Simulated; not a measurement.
**Match the barriers**

Saddle point of C2H9AlO, closed shell (CH₅AlO ([CH3][AlH][OH]) + CH₄ → C₂H₇AlO ([CH3][Al]([CH3])[OH]) + H₂; bonds formed: Al1–C6, H2–H5; bonds broken: Al1–H2, H5–C6), PBE0-D4/def2-TZVP structure:

Al1  (-0.179, 0.278, 0.519)
H2  (1.075, -0.583, 1.408)
C3  (0.530, 1.792, -0.458)
O4  (-1.618, 0.381, 1.419)
H5  (0.702, -1.132, 0.586)
C6  (-0.052, -1.496, -0.644)
H7  (-0.098, 2.024, -1.323)
H8  (0.572, 2.689, 0.164)
H9  (1.540, 1.592, -0.825)
H10  (-1.991, -0.311, 1.960)
H11  (-1.065, -1.299, -1.025)
H12  (-0.066, -2.537, -0.309)
H13  (0.651, -1.397, -1.473)
(Å)

Basis: def2-TZVPP, with def2-QZVPP for the basis limit; cores frozen in the correlated methods. B3LYP uses VWN-RPA correlation. Extrapolation: Hartree–Fock as exp(−7.88 √X), correlation as X^−2.97. Four methods, as single points on the PBE0-D4 structures, gave these electronic barriers from the start structure: 1.115, 1.655, 1.825, 2.289 eV.

Problem. The methods were, in alphabetical order, B3LYP-D4, BHLYP-D4, HF, SPW92. Which gave which? (A judgement: the text doesn't fix the answer.)

Solution. The calculation gives: SPW92 1.115; B3LYP-D4 1.655; BHLYP-D4 1.825; HF 2.289 eV. For comparison, CCSD(T) at an estimated basis limit (MP2 extrapolated from triple and quadruple zeta, plus CCSD(T) − MP2 in triple zeta) gives 1.696 eV.

No T1 diagnostic of these runs exceeds 0.011.

Labels in which every atom is bracketed show which atoms are joined, not bond orders.

For scale, one of the runs: CCSD(T)/def2-TZVPP, 261 basis functions, launched by `dft run in.yaml --threads 4 --pin off --events-out ev --progress --plain --max-ram 9574MiB`. Time: 2.3 min of wall clock on 4 CPU threads of an Arm Neoverse V1; the host was shared. Peak host memory: 6.2 GiB.
